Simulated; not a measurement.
Reaction (formal exchange of groups at a Ge–C bond): `C#[C][GeH2][GaH2]` + SiH₄ → `[SiH3][GeH2][GaH2]` + `C#C`

Gas-phase electronic energies from the program, PBE0-D4/def2-TZVP geometries. CCSD(T)/CBS adds triple-zeta CCSD(T) − MP2 to the extrapolated MP2 energy (def2 sets, frozen cores). This one scheme is used for every species. DFT in def2-TZVPP. B3LYP here is the variant with VWN-RPA as its local correlation; programs differ in this. For Ga, Ge outer-core shells are correlated without core-valence functions, which leaves a few kJ/mol of doubt a bond. Scalar relativity is left out up to krypton.

Is it downhill or uphill in electronic energy at CCSD(T)/CBS, and by how much? (An estimate is asked.)

The program gave: Downhill: ΔE = -8.2 kJ/mol.

What do these levels give: r2SCAN-D4, PBE0-D4, B2PLYP, PBE0, B3LYP, BHLYP, RPA@PBE/def2-TZVPP, CCSD/def2-SVP, MP2/def2-TZVPP, CCSD(T)/def2-TZVPP, MP2/def2-QZVPP, SCS-MP2/def2-QZVPP? (Best estimate.)

Computed: r2SCAN-D4 -11.0, PBE0-D4 -14.4, B2PLYP -2.2, PBE0 -13.5, B3LYP -6.0, BHLYP -2.0, RPA@PBE/def2-TZVPP 3.1, CCSD/def2-SVP -2.2, MP2/def2-TZVPP 3.0, CCSD(T)/def2-TZVPP -1.6, MP2/def2-QZVPP -0.8, SCS-MP2/def2-QZVPP 3.4 kJ/mol.

Largest T1 diagnostic among the species: 0.013.

In def2-TZVPP, CCSD(T) changes the Hartree–Fock value by −9.5 kJ/mol (the triples alone add −0.2 kJ/mol) and MP2 changes it by −5.0 kJ/mol. At CCSD(T), def2-SVP lies +6.6 kJ/mol from the extrapolated value and def2-TZVPP +6.6 kJ/mol. Leaving LDA and LC-ωPBE aside and taking each functional with its dispersion term where it has one, the values, not all of them listed here, spread over 14.2 kJ/mol, from PBE-D4 to B2PLYP.

Wall times of runs on species here (4 to 10 atoms): CCSD(T)/def2-SVP single point (4 runs), 0.15 to 7 s each on 2 to 4 threads, plus one NVIDIA H100 GPU for one of the runs; PBE0-D4/def2-TZVP vibrational analysis (4 runs), 6 s to 2 min each on 2 to 4 threads, plus one NVIDIA H100 GPU for one of the runs. They ran on AMD EPYC 7R13 or Arm Neoverse V2 (where recorded). Some hosts and some GPUs were shared with other jobs. The program was a development build.
